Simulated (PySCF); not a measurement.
B(H)(Me)2(PH3) (C2H10BP), SMILES CBC.P (of its parts, which are bonded in the computed structure), neutral, multiplicity 1.

Coordinates come from a B3LYP-D3(BJ)/def2-SVP optimisation. The structure was generated by enumeration; whether it is a known compound was not checked.

Two levels are set side by side: TDDFT-PBE/def2-SVPD (PySCF) and TDDFT-PBE0/def2-SVPD (PySCF). Vertical, same geometry. The lowest singlet is HOMO→LUMO 98 % with PBE and HOMO→LUMO 94 % with the other functional; states are paired by order. Differences are taken from unrounded values.

```
quantity                               TDDFT-PBE0
-------------------------------------  ----------
lowest singlet excitation (eV)               6.78
lowest triplet excitation (TDA) (eV)         6.35
first bright state (f over 0.05) (eV)        7.16
its oscillator strength                      0.05
```

### Question
What does TDDFT-PBE give, and how far is it from TDDFT-PBE0? (The exact figures need the calculation; the answer reports its results.)

### Answer

```
quantity                               TDDFT-PBE  TDDFT-PBE minus TDDFT-PBE0
-------------------------------------  ---------  --------------------------
lowest singlet excitation (eV)              5.91                       -0.87
lowest triplet excitation (TDA) (eV)        5.79                       -0.56
first bright state (f over 0.05) (eV)       6.48                       -0.68
its oscillator strength                     0.12                        0.07
```

Functionals without exact exchange tend to place singlet excitations lower, as here. Differences between two approximate levels are no errors against the true value.

Rough cost on one machine, each run with all the roots and properties that it gave: TDDFT-PBE0 against TDDFT-PBE about 4 times.
